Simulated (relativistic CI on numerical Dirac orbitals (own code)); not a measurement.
A reference radial Dirac CI calculation of Mt gave the lowest total energy -43802.83522 Ha in 12 SCF steps, from this input:

```
atom Mt  Z=109  charge=0  electrons=109
nucleus A=277  rms_radius_fm=6.0196
hamiltonian dirac-coulomb  breit=on  qed=on  c_scale=1
orbitals kli  potential=per-configuration
slater_scale 1
correlation none
mixing on
grid step=0.0125 r_max=323.6
scf mixing=0.4 start=green max_iterations=150 tolerance=2e-08 node_fill=0.05
configurations
  [Rn] 5f14 6d7 7s2
end
```

One setting was then changed (and the iteration limit cut to 63), and the output read:

```
SCF 1: [Rn] 5f14 6d7 7s2
 iter      energy (Ha)   residual   last orbital (Ha)
    1    -43880.077841   2.91e+00     -0.76172
    2    -43933.891934   1.22e+00     -0.36898
    3    -43940.567676   6.80e-01     -0.44062
    4    -43945.427935   1.16e-01     -0.45791
    5    -43945.722621   1.94e-02     -0.46375
    6    -43945.705334   7.06e-03     -0.46368
    7    -43945.696720   1.74e-03     -0.46534
    8    -43945.696176   4.76e-04     -0.46513
    9    -43945.695825   1.09e-04     -0.46497
   10    -43945.695817   5.49e-05     -0.46500
   11    -43945.695793   1.52e-06     -0.46502
   12    -43945.695792   7.29e-07     -0.46502
   13    -43945.695792   1.99e-08     -0.46503
orbital energies (Ha): 5f5/2 -1.8438  5f7/2 -1.6005  6s -4.4233  6p1/2 -3.0331  6p3/2 -1.6717  7s -0.4650  6d3/2 -0.4046  6d5/2 -0.3101
configuration averages (Ha): Dirac-Coulomb, Breit, QED
  6d7                         -43945.695805   72.178363   51.574266
levels: no., configuration, term, J, E (cm-1), weight
   1 6d7                    4F   9/2              0.0  0.75
   2 6d7                    2P   3/2           8546.7  0.45
   3 6d7                    2D   5/2          10632.9  0.41
   4 6d7                    4F   7/2          12357.0  0.92
   5 6d7                    4F   3/2          18422.1  0.45
   6 6d7                    2G   9/2          18965.8  0.46
   7 6d7                    4P   5/2          19739.3  0.66
   8 6d7                    4P   1/2          22045.4  0.59
   9 6d7                    2H   11/2         24324.5  1.00
  10 6d7                    2G   7/2          26459.3  0.72
  11 6d7                    2F   5/2          32677.9  0.80
  12 6d7                    2D   5/2          33369.4  0.57
  13 6d7                    4P   3/2          33778.9  0.39
  14 6d7                    2H   9/2          38322.8  0.65
lowest total energy -43822.065443 Ha
warning: orbitals of one symmetry overlap by 4.8e-02
end: converged
```

(1) Which setting was changed?
A. speed of light
B. SCF mixing
C. grid step
D. charge

Answers

(1) C. The grid step 0.3. This setting is bad on purpose; its numbers may not be properties of the ion.
